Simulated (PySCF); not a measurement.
Isomers of C5H10OSi, mass 114.050 u with the commonest isotopes. Method: PySCF, PBE0-D3(BJ)/def2-SVP geometry optimisation, gas phase. One conformer each, none proved a minimum here; rigid rotors.

Task: Order these by dipole moment, smallest first.
A. `[CH3:1][O:2][SiH:3]1[CH2:4][CH:5]=[CH:6][CH2:7]1` with C1–O2–Si3–C4 74°
B. `[CH2:1]=[C:2]([O:3][SiH3:4])[CH:5]1[CH2:6][CH2:7]1` with C1–C2–O3–Si4 0°, C1–C2–C5–C6 34°
C. `[CH2:1]=[CH:2][O:3][C:4](=[CH2:5])[CH2:6][SiH3:7]` with C1–C2–O3–C4 -151°, C2–O3–C4–C5 21°, O3–C4–C6–Si7 69°

Result: B (0.15 D), C (0.62 D), A (0.89 D).

Task: Order these by out-of-plane moment Σ m c² = (Ia + Ib − Ic)/2, smallest first.
A. `[CH2:1]=[CH:2][O:3][C:4](=[CH2:5])[CH2:6][SiH3:7]` with C1–C2–O3–C4 -151°, C2–O3–C4–C5 21°, O3–C4–C6–Si7 69°
B. `[CH3:1][O:2][SiH:3]1[CH2:4][CH:5]=[CH:6][CH2:7]1` with C1–O2–Si3–C4 74°
C. `[CH2:1]=[CH:2]/[CH:3]=[C:4](\[CH3:5])[O:6][SiH3:7]` with C1–C2–C3–C4 179°, C3–C4–O6–Si7 -3°
D. `[CH3:1][O:2][C@@H:3]1[CH:4]=[CH:5][CH2:6][SiH2:7]1` with C1–O2–C3–C4 -171°
E. `[CH2:1]=[C:2]([O:3][SiH3:4])[CH:5]1[CH2:6][CH2:7]1` with C1–C2–O3–Si4 0°, C1–C2–C5–C6 34°

Result: C (4.61 u·Å²), D (13.81 u·Å²), E (22.80 u·Å²), A (26.05 u·Å²), B (29.10 u·Å²).

Task: Order these by rotational constant A, largest first.
A. `[CH3:1][O:2][C@@H:3]1[CH:4]=[CH:5][CH2:6][SiH2:7]1` with C1–O2–C3–C4 -171°
B. `[CH2:1]=[CH:2]/[CH:3]=[CH:4]\[CH2:5][O:6][SiH3:7]` with C1–C2–C3–C4 -179°, C3–C4–C5–O6 -178°, C4–C5–O6–Si7 -175°
C. `[CH2:1]=[CH:2]/[CH:3]=[C:4](\[CH3:5])[O:6][SiH3:7]` with C1–C2–C3–C4 179°, C3–C4–O6–Si7 -3°
D. `[CH2:1]=[CH:2][O:3][C:4](=[CH2:5])[CH2:6][SiH3:7]` with C1–C2–O3–C4 -151°, C2–O3–C4–C5 21°, O3–C4–C6–Si7 69°
E. `[CH3:1][O:2][SiH:3]1[CH2:4][CH:5]=[CH:6][CH2:7]1` with C1–O2–Si3–C4 74°
F. `[CH2:1]=[C:2]([O:3][SiH3:4])[CH:5]1[CH2:6][CH2:7]1` with C1–C2–O3–Si4 0°, C1–C2–C5–C6 34°

Result: B (8991 MHz), F (6279 MHz), E (4428 MHz), A (4003 MHz), D (3628 MHz), C (3335 MHz).

| SMILES | point group | Ia (u·Å²) | Ib (u·Å²) | Ic (u·Å²) | κ | μa (D) | μb (D) | μc (D) |
| --- | --- | --- | --- | --- | --- | --- | --- | --- |
| CO[SiH]1CC=CC1 | C1 | 114.14 | 336.65 | 392.59 | -0.86 | 0.36 | 0.72 | 0.38 |
| C=COC(=C)C[SiH3] | C1 | 139.31 | 420.25 | 507.46 | -0.84 | 0.08 | 0.59 | 0.16 |
| C=C(O[SiH3])C1CC1 | Cs | 80.49 | 473.47 | 508.36 | -0.97 | 0.15 | 0.03 | 0.00 |
| CO[C@@H]1C=CC[SiH2]1 | C1 | 126.26 | 303.73 | 402.38 | -0.70 | 0.33 | 0.49 | 0.79 |
| C=C/C=C(\C)O[SiH3] | near Cs | 151.52 | 417.55 | 559.86 | -0.75 | 0.48 | 0.22 | 0.05 |
| C=C/C=C\CO[SiH3] | near Cs | 56.21 | 733.71 | 780.67 | -0.99 | 0.35 | 0.89 | 0.08 |

Time and hardware: 6 timed runs behind this (PBE0-D3(BJ)/def2-SVP geometry optimisation; inputs of 17 atoms) needed 56 s to 2.2 min of wall time each (median 78 s), on one thread of Arm Neoverse V1 or Arm Neoverse V2. The hosts were shared, so the times are rough.
